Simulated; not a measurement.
WC₃N₆O₃⁺, that is fac-W(N2)3(CO)3 with one electron fewer. The state is a doublet with charge 1. Geometry PBE-D4/def2-SVP, that of the neutral singlet.

```csv
atom,x (Å),y (Å),z (Å)
W1,-0.0153,0.0018,-0.0236
N2,0.2876,-1.7410,1.1548
N3,0.4479,-2.6657,1.7790
C4,-0.2950,1.6672,-1.1355
O5,-0.4621,2.6192,-1.7823
N6,2.0594,0.4227,0.1661
N7,3.1596,0.6461,0.2660
C8,-1.9896,-0.4019,-0.1897
O9,-3.1247,-0.6315,-0.2960
N10,-0.3435,1.0911,1.7718
N11,-0.5182,1.6691,2.7235
C12,0.3083,-1.0411,-1.7253
O13,0.4856,-1.6359,-2.7088
```

In the def2 sets W takes a core potential; there is no spin–orbit coupling. Single mean-field runs in def2-TZVP are fitted with def2-universal-jkfit.

Question: Estimate the α-spin orbital energies around the gap (eV) with PBE-D4/def2-TZVP, revPBE-D4/def2-TZVP, BLYP-D4/def2-TZVP, PBE0-D4/def2-TZVP, CAM-B3LYP-D4/def2-TZVP.

Answer: 
```json
{"orbital": "HOMO−9", "PBE-D4/def2-TZVP": "-16.02", "revPBE-D4/def2-TZVP": "-15.92", "BLYP-D4/def2-TZVP": "-15.86", "PBE0-D4/def2-TZVP": "-17.71", "CAM-B3LYP-D4/def2-TZVP": "-19.24"}
{"orbital": "HOMO−8", "PBE-D4/def2-TZVP": "-15.78", "revPBE-D4/def2-TZVP": "-15.68", "BLYP-D4/def2-TZVP": "-15.63", "PBE0-D4/def2-TZVP": "-17.47", "CAM-B3LYP-D4/def2-TZVP": "-19.01"}
{"orbital": "HOMO−7", "PBE-D4/def2-TZVP": "-15.76", "revPBE-D4/def2-TZVP": "-15.67", "BLYP-D4/def2-TZVP": "-15.61", "PBE0-D4/def2-TZVP": "-17.42", "CAM-B3LYP-D4/def2-TZVP": "-18.92"}
{"orbital": "HOMO−6", "PBE-D4/def2-TZVP": "-15.70", "revPBE-D4/def2-TZVP": "-15.61", "BLYP-D4/def2-TZVP": "-15.55", "PBE0-D4/def2-TZVP": "-17.36", "CAM-B3LYP-D4/def2-TZVP": "-18.86"}
{"orbital": "HOMO−5", "PBE-D4/def2-TZVP": "-15.35", "revPBE-D4/def2-TZVP": "-15.27", "BLYP-D4/def2-TZVP": "-15.27", "PBE0-D4/def2-TZVP": "-17.18", "CAM-B3LYP-D4/def2-TZVP": "-18.70"}
{"orbital": "HOMO−4", "PBE-D4/def2-TZVP": "-15.27", "revPBE-D4/def2-TZVP": "-15.19", "BLYP-D4/def2-TZVP": "-15.19", "PBE0-D4/def2-TZVP": "-17.04", "CAM-B3LYP-D4/def2-TZVP": "-18.54"}
{"orbital": "HOMO−3", "PBE-D4/def2-TZVP": "-15.23", "revPBE-D4/def2-TZVP": "-15.15", "BLYP-D4/def2-TZVP": "-15.15", "PBE0-D4/def2-TZVP": "-16.98", "CAM-B3LYP-D4/def2-TZVP": "-18.45"}
{"orbital": "HOMO−2", "PBE-D4/def2-TZVP": "-11.60", "revPBE-D4/def2-TZVP": "-11.51", "BLYP-D4/def2-TZVP": "-11.38", "PBE0-D4/def2-TZVP": "-12.52", "CAM-B3LYP-D4/def2-TZVP": "-13.48"}
{"orbital": "HOMO−1", "PBE-D4/def2-TZVP": "-11.24", "revPBE-D4/def2-TZVP": "-11.15", "BLYP-D4/def2-TZVP": "-11.07", "PBE0-D4/def2-TZVP": "-12.07", "CAM-B3LYP-D4/def2-TZVP": "-13.02"}
{"orbital": "HOMO", "PBE-D4/def2-TZVP": "-11.18", "revPBE-D4/def2-TZVP": "-11.08", "BLYP-D4/def2-TZVP": "-11.00", "PBE0-D4/def2-TZVP": "-11.99", "CAM-B3LYP-D4/def2-TZVP": "-12.94"}
{"orbital": "LUMO", "PBE-D4/def2-TZVP": "-7.92", "revPBE-D4/def2-TZVP": "-7.81", "BLYP-D4/def2-TZVP": "-7.80", "PBE0-D4/def2-TZVP": "-6.95", "CAM-B3LYP-D4/def2-TZVP": "-5.84"}
{"orbital": "LUMO+1", "PBE-D4/def2-TZVP": "-7.83", "revPBE-D4/def2-TZVP": "-7.71", "BLYP-D4/def2-TZVP": "-7.71", "PBE0-D4/def2-TZVP": "-6.85", "CAM-B3LYP-D4/def2-TZVP": "-5.75"}
{"orbital": "LUMO+2", "PBE-D4/def2-TZVP": "-7.82", "revPBE-D4/def2-TZVP": "-7.71", "BLYP-D4/def2-TZVP": "-7.71", "PBE0-D4/def2-TZVP": "-6.85", "CAM-B3LYP-D4/def2-TZVP": "-5.74"}
{"orbital": "LUMO+3", "PBE-D4/def2-TZVP": "-7.39", "revPBE-D4/def2-TZVP": "-7.28", "BLYP-D4/def2-TZVP": "-7.28", "PBE0-D4/def2-TZVP": "-6.28", "CAM-B3LYP-D4/def2-TZVP": "-5.13"}
{"orbital": "LUMO+4", "PBE-D4/def2-TZVP": "-7.38", "revPBE-D4/def2-TZVP": "-7.27", "BLYP-D4/def2-TZVP": "-7.28", "PBE0-D4/def2-TZVP": "-6.27", "CAM-B3LYP-D4/def2-TZVP": "-5.07"}
{"orbital": "LUMO+5", "PBE-D4/def2-TZVP": "-7.32", "revPBE-D4/def2-TZVP": "-7.21", "BLYP-D4/def2-TZVP": "-7.22", "PBE0-D4/def2-TZVP": "-6.20", "CAM-B3LYP-D4/def2-TZVP": "-5.01"}
{"orbital": "β HOMO", "PBE-D4/def2-TZVP": "-10.98", "revPBE-D4/def2-TZVP": "-10.88", "BLYP-D4/def2-TZVP": "-10.83", "PBE0-D4/def2-TZVP": "-11.72", "CAM-B3LYP-D4/def2-TZVP": "-12.69"}
{"orbital": "β LUMO", "PBE-D4/def2-TZVP": "-10.82", "revPBE-D4/def2-TZVP": "-10.68", "BLYP-D4/def2-TZVP": "-10.71", "PBE0-D4/def2-TZVP": "-9.75", "CAM-B3LYP-D4/def2-TZVP": "-8.50"}
```

Wall times with 13 atoms in the input: BLYP-D4/def2-TZVP single point, 6.5 s; PBE-D4/def2-TZVP single point, 7 s; revPBE-D4/def2-TZVP single point, 7.5 s; CAM-B3LYP-D4/def2-TZVP single point, 8 s; PBE0-D4/def2-TZVP single point, 12 s. They ran on one NVIDIA H100 GPU, with 2 threads of AMD EPYC 7R13. Launch command: `dft run in.yaml --threads 2 --pin off --events-out ev --progress --plain --max-ram 32768MiB --backend cuda --devices 0, --max-vram 18GiB`. Each time covers all that its run computed. The hosts and some GPUs were shared, so the times are rough. The program was a development build.
